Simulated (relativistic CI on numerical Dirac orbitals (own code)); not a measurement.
# Electric-dipole transitions in Lr³⁹⁺

Method of calculation: Dirac-Coulomb-Breit CI, orbitals from a KLI potential per configuration, model QED, unscaled Slater integrals (own radial code, finite nucleus).

Configuration list (outside the closed core [Kr] 4d10): 4f14 5s2 5p2, 4f14 5s 5p3, 4f14 5s2 5p 5d, 4f14 5p4, 4f14 5s2 5d2, 4f14 5s2 5p 5f, 4f14 5s 5p2 5d, 4f14 5s2 5p 5g, 4f14 5s 5p2 5f, 4f14 5s2 5f2, 4f14 5p2 5d2, 4f12 5s2 5p4, 4f14 5p3 5d, 4f14 5s2 5d 5f, 4f13 5s2 5p3, 4f14 5s 5p2 5g, 4f14 5s 5p 5d2, 4f14 5s2 5p 6s, 4f13 5s 5p4, 4f14 5s2 5g2, 4f14 5s2 5d 6s, 4f14 5p2 5f2, 4f14 5s2 5p 6p, 4f14 5s2 5d 5g, 4f14 5p3 5f, 4f14 5s 5p 5d 5f, 4f13 5s 5p3 5d, 4f14 5p3 6s, 4f14 5s2 5f 6s, 4f13 5s2 5p 5d2, 4f14 5s 5p 5d 6s, 4f13 5s2 5p2 5d, 4f14 5s 5p2 6s, 4f14 5s2 5p 6d, 4f14 5p2 5g2, 4f14 5s2 6s2. Levels of other configurations are missing.

```csv
λ vac (nm),Lower,Upper,A (s⁻¹),log gf,S velocity/length
4.0306,4f13 5s2 5p3 3F_4 [39],4f13 5s2 5p2 5d 3F°_4 [351],3.96e+12,0.94,0.98
4.0307,4f13 5s2 5p3 3G_5 [34],4f13 5s2 5p2 5d 3G°_5 [339],4.45e+12,1.08,0.97
4.0428,4f14 5s2 5p 5d 3F°_2 [6],4f14 5s2 5d2 3F_2 [81],2.85e+12,0.54,1.01
4.0545,4f13 5s2 5p3 3G_5 [34],4f13 5s2 5p2 5d 3F°_4 [333],3.94e+12,0.94,1.01
4.0607,4f13 5s2 5p3 3F_4 [39],4f13 5s2 5p2 5d 3G°_5 [344],4.00e+12,1.04,0.99
4.0625,4f13 5s2 5p3 3G_5 [34],4f13 5s2 5p2 5d 3H°_6 [329],3.88e+12,1.10,0.99
4.0861,4f14 5s 5p2 5d 3D_1 [12],4f14 5s 5p 5d2 3D°_1 [158],4.75e+12,0.55,0.97
4.0981,4f14 5s 5p2 5d 3D_2 [13],4f14 5s 5p 5d2 3D°_2 [162],4.94e+12,0.79,0.95
4.1054,4f14 5s 5p3 3D°_1 [5],4f14 5s 5p2 5d 3F_2 [59],2.67e+12,0.53,1.01
4.1070,4f14 5s2 5p2 3P_0 [1],4f14 5s2 5p 5d 3D°_1 [8],4.35e+12,0.52,0.99
4.1107,4f14 5s2 5p2 3P_1 [2],4f14 5s2 5p 5d 3P°_1 [24],2.74e+12,0.32,0.99
4.1342,4f14 5s2 5p2 3P_1 [2],4f14 5s2 5p 5d 3D°_2 [22],1.61e+12,0.31,0.99
4.1384,4f14 5s 5p3 3P°_2 [4],4f14 5s 5p2 5d 3D_2 [52],3.17e+12,0.61,1.01
4.1385,4f14 5s2 5p 5d 3P°_2 [10],4f14 5s2 5d2 3P_2 [87],2.53e+12,0.51,1.00
4.1392,4f14 5s 5p2 5d 3D_3 [20],4f14 5s 5p 5d2 3F°_4 [192],3.37e+12,0.89,0.96
4.1480,4f14 5s 5p3 3D°_3 [15],4f14 5s 5p2 5d 3F_4 [164],2.23e+12,0.71,1.01
4.1549,4f14 5s2 5p2 1D_2 [3],4f14 5s2 5p 5d 3F°_3 [25],2.87e+12,0.72,0.99
4.1555,4f14 5s 5p3 3P°_2 [4],4f14 5s 5p2 5d 3D_3 [50],2.80e+12,0.71,1.01
4.1560,4f14 5s 5p2 5d 3D_3 [20],4f14 5s 5p 5d2 5D°_3 [191],3.39e+12,0.79,0.95
4.1562,4f14 5s 5p2 5d 3F_2 [21],4f14 5s 5p 5d2 3G°_3 [197],3.19e+12,0.76,0.95
4.1566,4f14 5s2 5p 5d 3F°_3 [11],4f14 5s2 5d2 1G_4 [86],3.03e+12,0.85,1.00
4.1593,4f14 5s 5p3 3D°_1 [5],4f14 5s 5p2 5d 3D_1 [57],3.62e+12,0.45,1.01
4.1792,4f14 5s2 5p2 1D_2 [3],4f14 5s2 5p 5d 3D°_2 [22],2.09e+12,0.44,0.99
4.1871,4f14 5s2 5p 5d 3F°_3 [11],4f14 5s2 5d2 3F_3 [84],1.83e+12,0.53,1.00
4.2319,4f14 5s2 5p 5d 3D°_1 [8],4f14 5s2 5d2 3F_2 [81],3.74e+12,0.70,1.00
4.8293,4f14 5s2 5p2 3P_2 [7],4f14 5s 5p3 1P°_1 [62],2.44e+12,0.41,0.99
4.8706,4f14 5s2 5p 5d 3F°_4 [26],4f14 5s 5p2 5d 3F_4 [201],2.06e+12,0.82,0.98
4.8923,4f14 5s2 5p 5d 3F°_3 [25],4f14 5s 5p2 5d 3F_3 [182],2.44e+12,0.79,0.98
4.8972,4f14 5s2 5p 5d 3F°_2 [6],4f14 5s 5p2 5d 3G_3 [54],2.24e+12,0.75,0.98
4.9084,4f14 5s 5p2 5d 3D_2 [13],4f14 5p3 5d 3F°_3 [93],1.43e+12,0.56,1.00
4.9362,4f14 5s2 5p2 1D_2 [3],4f14 5s 5p3 1D°_2 [18],2.01e+12,0.57,0.98
4.9444,4f14 5s2 5p 5d 3D°_1 [8],4f14 5s 5p2 5d 3F_2 [59],2.21e+12,0.61,0.98
5.0145,4f14 5s2 5p 5d 3F°_3 [11],4f14 5s 5p2 5d 3F_4 [70],9.80e+11,0.52,0.98
5.0407,4f14 5s2 5p 5d 3P°_2 [10],4f14 5s 5p2 5d 3D_3 [68],1.67e+12,0.65,0.98
5.0607,4f14 5s2 5p2 3P_2 [7],4f14 5s 5p3 3P°_2 [56],1.68e+12,0.51,0.99
6.1118,4f14 5s2 5p 5d 3F°_2 [6],4f14 5s2 5p 5f 3G_3 [30],6.96e+11,0.44,0.99
6.6744,4f14 5s2 5p 5d 3F°_4 [26],4f14 5s2 5p 5f 3G_5 [110],8.22e+11,0.78,0.98
6.7855,4f14 5s2 5p 5d 3D°_3 [28],4f14 5s2 5p 5f 1G_4 [125],1.49e+12,0.97,0.98
6.8882,4f14 5s2 5p2 3P_2 [7],4f14 5s2 5p 5d 3D°_3 [28],1.33e+12,0.82,0.98
6.9064,4f14 5s 5p3 3D°_3 [15],4f14 5s 5p2 5d 3F_4 [70],7.52e+11,0.68,0.98
6.9333,4f14 5s2 5p 5d 3F°_3 [11],4f14 5s2 5p 5f 3G_4 [37],5.72e+11,0.57,0.98
7.0857,4f14 5s 5p3 1D°_2 [18],4f14 5s 5p2 5d 1F_3 [76],9.34e+11,0.69,0.99
7.1033,4f14 5s2 5p2 3P_1 [2],4f14 5s2 5p 5d 3P°_2 [10],5.99e+11,0.36,0.98
7.1471,4f14 5s 5p3 3P°_2 [4],4f14 5s 5p2 5d 3D_3 [20],5.07e+11,0.43,0.98
7.2184,4f14 5s2 5p2 1D_2 [3],4f14 5s2 5p 5d 3F°_3 [11],5.14e+11,0.45,0.99
```

Terms are leading LS components. Brackets give the number of a level in order of energy, since labels repeat. The list gives strong lines, with weight on those to low levels, among the lowest 400 of 3072 levels, so that lines to higher ones, which can be the strongest, are missing. Levels whose partners in the same complex of configurations lie outside the list can be far off, and so can their lines. Rates are taken at the computed energies, electric ones in the length gauge. A velocity-to-length ratio far from 1 marks an uncertain rate.

At this charge energies of transitions that change n are usually good to better than 1 %, and those within a shell (Δn = 0) to a few per cent.

Problem. From the table, what is the radiative lifetime of 4f14 5s2 5d2 3F_2?

Solution. The listed rates from this level add up to about 6.60e+12 s⁻¹, 99 % of its decay; with all channels τ = 1.50e-13 s.

LS names give the leading component of a level, which can be under half, so a name can repeat, a term be missing and a line seem to break the LS rules.

Cost: the run behind this needed 6.4 s of wall time on one thread (processor not recorded).
